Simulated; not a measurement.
Species: H$_{2}$B, SMILES `[BH2]` (charge 0, multiplicity 2).

Give a relaxed geometry from PBE0-D4/def2-TZVP.

The end point of this relaxation.
Z-matrix (Å, degrees):
```
B
H 1 1.1912
H 1 1.1912 2 129.48
```
